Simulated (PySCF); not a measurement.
Record of a relaxation.

Species: Ag(dadH)(NCS)2, C4H4AgN4S2 (doublet state).
Bonds: Ag1–N2, Ag1–N5, Ag1–N10, Ag1–N13, N2–C3, C3–C4, C4–N5, N10–C11, C11–S12, N13–C14, C14–S15. Hydrogens: H6 on N2; H7 on C3; H8 on C4; H9 on N5.

Computed by this run: PySCF, PBE0-D3(BJ)/def2-SVP geometry optimisation, gas phase, def2 core potentials past Kr; unrestricted, density fitting, grid level 1; the optimiser is geomeTRIC in internal coordinates, started from a GFN2-xTB structure with every atom displaced at random (about 0.03 Å). 9 of its 23 geometries are shown. The frame can shift and turn from step to step; on so coarse a grid that alone can change the energy by a few meV, and forces under 0.02 eV/Å are noise.

Step 0: E = -35806.8450 eV, largest atomic force 8.818 eV/Å
```
atom  x, y, z in Å  |  force x, y, z in eV/Å
Ag1    -0.146   -0.291   -0.004   -0.418   2.177   0.095
N2      1.868    0.197    0.656   -0.947   0.616   0.026
C3      2.215    1.367    0.246    6.675  -2.263   1.576
C4      1.391    2.344   -0.140   -8.240   1.225  -2.891
N5      0.154    1.898   -0.620    3.825   1.384   1.524
H6      2.625   -0.423    0.876    0.589  -0.404  -0.028
H7      3.353    1.664    0.242   -1.739  -0.594   0.005
H8      1.588    3.410   -0.055    0.315   0.165   0.026
H9     -0.512    2.670   -0.747    0.132  -0.094  -0.006
N10    -2.263   -0.165    0.229   -0.466  -0.315   0.019
C11    -3.073   -1.043    0.237    2.388   2.782  -0.007
S12    -4.121   -2.177    0.247   -2.193  -2.406   0.034
N13    -0.146   -2.217   -0.333    1.027  -0.927  -0.145
C14    -0.954   -3.066   -0.344   -0.092  -0.560  -0.268
S15    -2.013   -4.245   -0.445   -0.856  -0.784   0.043
```

Step 3: E = -35807.8329 eV, largest atomic force 3.628 eV/Å
```
atom  x, y, z in Å  |  force x, y, z in eV/Å
Ag1    -0.132   -0.262    0.009   -0.191  -0.348   0.052
N2      1.972    0.267    0.710   -0.064   1.019  -0.494
C3      2.320    1.424    0.259   -0.372  -0.448   0.766
C4      1.308    2.454   -0.162    3.251  -0.783   1.408
N5      0.264    1.927   -0.554   -3.331   0.134  -1.124
H6      2.750   -0.375    0.927   -0.240   0.481  -0.167
H7      3.343    1.691    0.214    1.605   0.495  -0.157
H8      1.508    3.540   -0.118    0.142  -0.250   0.146
H9     -0.421    2.664   -0.717   -0.610  -0.257  -0.443
N10    -2.297   -0.142    0.240   -0.377  -0.164   0.041
C11    -3.102   -1.009    0.240   -0.206  -0.253   0.014
S12    -4.196   -2.231    0.240    0.391   0.327  -0.019
N13    -0.159   -2.412   -0.369   -0.573  -0.792  -0.077
C14    -0.999   -3.252   -0.412    0.540   0.670   0.020
S15    -2.192   -4.360   -0.464    0.036   0.170   0.035
```

Step 6: E = -35808.1649 eV, largest atomic force 0.172 eV/Å
```
atom  x, y, z in Å  |  force x, y, z in eV/Å
Ag1    -0.172   -0.273   -0.012   -0.122  -0.031  -0.016
N2      1.981    0.311    0.686    0.161   0.003  -0.012
C3      2.378    1.454    0.290   -0.072   0.026   0.022
C4      1.354    2.429   -0.147    0.098  -0.106   0.052
N5      0.261    1.966   -0.600   -0.095   0.137  -0.042
H6      2.746   -0.324    0.922   -0.015  -0.011   0.029
H7      3.435    1.760    0.257    0.046   0.015   0.017
H8      1.583    3.503   -0.053   -0.003   0.001  -0.024
H9     -0.425    2.689   -0.827   -0.030  -0.022  -0.034
N10    -2.375   -0.197    0.262    0.007  -0.009   0.027
C11    -3.162   -1.075    0.281   -0.031  -0.034   0.010
S12    -4.230   -2.306    0.305    0.059   0.007  -0.014
N13    -0.163   -2.434   -0.390    0.069  -0.048  -0.032
C14    -1.014   -3.250   -0.438   -0.069   0.047   0.008
S15    -2.231   -4.330   -0.492   -0.002   0.025   0.009
```

Step 8: E = -35808.1724 eV, largest atomic force 0.103 eV/Å
```
atom  x, y, z in Å  |  force x, y, z in eV/Å
Ag1    -0.188   -0.279   -0.021   -0.052   0.025  -0.015
N2      1.998    0.314    0.687   -0.025  -0.006  -0.016
C3      2.381    1.466    0.309    0.087  -0.055  -0.001
C4      1.362    2.432   -0.154   -0.028   0.072  -0.001
N5      0.271    1.977   -0.621   -0.042  -0.078   0.003
H6      2.763   -0.313    0.943    0.008   0.020   0.019
H7      3.434    1.792    0.302   -0.015  -0.007   0.025
H8      1.600    3.505   -0.076   -0.007  -0.010  -0.018
H9     -0.406    2.697   -0.880    0.007   0.027   0.000
N10    -2.391   -0.222    0.307    0.060   0.010   0.026
C11    -3.174   -1.104    0.328   -0.004   0.009  -0.003
S12    -4.235   -2.339    0.348   -0.002  -0.022  -0.001
N13    -0.166   -2.442   -0.426    0.028  -0.007  -0.028
C14    -1.030   -3.244   -0.474   -0.022   0.011   0.009
S15    -2.253   -4.318   -0.528    0.005   0.011   0.000
```

Step 11: E = -35808.1793 eV, largest atomic force 0.068 eV/Å
```
atom  x, y, z in Å  |  force x, y, z in eV/Å
Ag1    -0.214   -0.278   -0.037    0.064   0.023  -0.010
N2      1.989    0.319    0.698   -0.025  -0.008   0.022
C3      2.375    1.475    0.336   -0.018   0.034  -0.008
C4      1.366    2.422   -0.198   -0.001  -0.037  -0.009
N5      0.275    1.956   -0.654    0.025   0.020   0.009
H6      2.749   -0.283    1.022   -0.005  -0.012   0.000
H7      3.418    1.823    0.404   -0.016  -0.005  -0.015
H8      1.613    3.496   -0.180    0.004   0.004   0.008
H9     -0.380    2.676   -0.963   -0.003  -0.018  -0.008
N10    -2.373   -0.255    0.437   -0.027  -0.010   0.022
C11    -3.158   -1.136    0.451    0.012   0.010  -0.003
S12    -4.215   -2.375    0.456   -0.013   0.007   0.006
N13    -0.163   -2.426   -0.533   -0.020   0.025  -0.006
C14    -1.043   -3.212   -0.574    0.029  -0.022  -0.007
S15    -2.273   -4.278   -0.620   -0.006  -0.011  -0.001
```

Step 14: E = -35808.1825 eV, largest atomic force 0.046 eV/Å
```
atom  x, y, z in Å  |  force x, y, z in eV/Å
Ag1    -0.228   -0.251   -0.044    0.004  -0.024   0.006
N2      1.950    0.331    0.735    0.006   0.034   0.017
C3      2.357    1.473    0.353   -0.010  -0.028  -0.013
C4      1.376    2.414   -0.238    0.020   0.030   0.024
N5      0.284    1.950   -0.693   -0.018  -0.021  -0.026
H6      2.693   -0.270    1.098   -0.001   0.002  -0.005
H7      3.401    1.813    0.437    0.020   0.003   0.003
H8      1.644    3.483   -0.259   -0.004   0.000  -0.002
H9     -0.353    2.664   -1.049    0.008   0.015   0.000
N10    -2.358   -0.283    0.556   -0.003  -0.005  -0.007
C11    -3.136   -1.170    0.557    0.002  -0.002   0.009
S12    -4.183   -2.418    0.548   -0.002  -0.001  -0.002
N13    -0.176   -2.378   -0.623   -0.044  -0.014  -0.005
C14    -1.043   -3.178   -0.653    0.017   0.012   0.000
S15    -2.262   -4.257   -0.681    0.005   0.000   0.000
```

Step 16: E = -35808.1837 eV, largest atomic force 0.035 eV/Å
```
atom  x, y, z in Å  |  force x, y, z in eV/Å
Ag1    -0.243   -0.228   -0.050   -0.022  -0.018   0.017
N2      1.911    0.364    0.788    0.017   0.011  -0.019
C3      2.348    1.482    0.372    0.011  -0.029   0.013
C4      1.403    2.413   -0.287   -0.008   0.033  -0.008
N5      0.313    1.951   -0.750   -0.007  -0.018   0.002
H6      2.632   -0.233    1.196    0.004   0.008   0.005
H7      3.396    1.809    0.474   -0.003   0.001   0.006
H8      1.692    3.474   -0.352    0.003  -0.002  -0.003
H9     -0.295    2.662   -1.159    0.005   0.007   0.001
N10    -2.337   -0.335    0.680    0.026  -0.004  -0.023
C11    -3.102   -1.232    0.685   -0.015   0.007   0.017
S12    -4.136   -2.492    0.681   -0.002   0.002   0.002
N13    -0.235   -2.328   -0.729   -0.017   0.010  -0.003
C14    -1.088   -3.142   -0.748    0.004  -0.007  -0.003
S15    -2.291   -4.241   -0.758    0.003  -0.001  -0.004
```

Step 19: E = -35808.1840 eV, largest atomic force 0.033 eV/Å
```
atom  x, y, z in Å  |  force x, y, z in eV/Å
Ag1    -0.251   -0.231   -0.053    0.031   0.010   0.006
N2      1.906    0.382    0.815    0.003  -0.029  -0.013
C3      2.351    1.494    0.392   -0.007   0.023   0.004
C4      1.429    2.402   -0.332    0.013  -0.009   0.003
N5      0.341    1.932   -0.791   -0.015   0.017   0.006
H6      2.613   -0.192    1.277   -0.001  -0.004   0.002
H7      3.389    1.835    0.537   -0.006  -0.003  -0.001
H8      1.734    3.454   -0.444    0.004   0.001   0.000
H9     -0.244    2.634   -1.246   -0.006  -0.015  -0.009
N10    -2.299   -0.377    0.776   -0.011  -0.005   0.002
C11    -3.069   -1.270    0.801    0.005   0.008   0.001
S12    -4.105   -2.528    0.814   -0.002  -0.001   0.000
N13    -0.303   -2.298   -0.831   -0.011   0.014   0.000
C14    -1.158   -3.109   -0.840    0.010  -0.006   0.001
S15    -2.365   -4.204   -0.831   -0.006   0.000  -0.001
```

Step 22: E = -35808.1842 eV, largest atomic force under 0.02 eV/Å
```
atom  x, y, z in Å  |  force x, y, z in eV/Å
Ag1    -0.238   -0.240   -0.050    0.012  -0.006  -0.001
N2      1.923    0.369    0.803   -0.006   0.009  -0.005
C3      2.360    1.489    0.394    0.000  -0.008  -0.002
C4      1.442    2.388   -0.347   -0.005   0.002   0.002
N5      0.352    1.916   -0.798    0.001   0.000   0.000
H6      2.628   -0.196    1.280   -0.001   0.001  -0.002
H7      3.390    1.843    0.560    0.006   0.002   0.002
H8      1.753    3.437   -0.478   -0.001  -0.002  -0.001
H9     -0.230    2.607   -1.273    0.005   0.008   0.001
N10    -2.270   -0.378    0.822   -0.009   0.003   0.015
C11    -3.055   -1.257    0.846    0.004  -0.003  -0.011
S12    -4.113   -2.497    0.854   -0.002  -0.001   0.003
N13    -0.349   -2.283   -0.875   -0.007  -0.010   0.002
C14    -1.206   -3.092   -0.866    0.001   0.005  -0.001
S15    -2.418   -4.182   -0.830    0.001   0.000  -0.001
```

**Question.** Summarise the path.

**Answer.** The energy falls by 129.21 kJ/mol from step 0 to step 22; nine tenths of that is first reached at step 5. It rises by more than 0.2 meV at step 2. The largest force goes from 8.818 to under 0.02 eV/Å. Among the bonds Ag1–N13 changes most, from 1.954 to 2.206 Å; the atoms move by 0.473 Å rms after alignment.

The cost below is that of the whole optimisation. The run took 22 min wall on an Arm Neoverse V2 with one thread, on a shared host, and the process peaked at 1.3 GiB of memory.
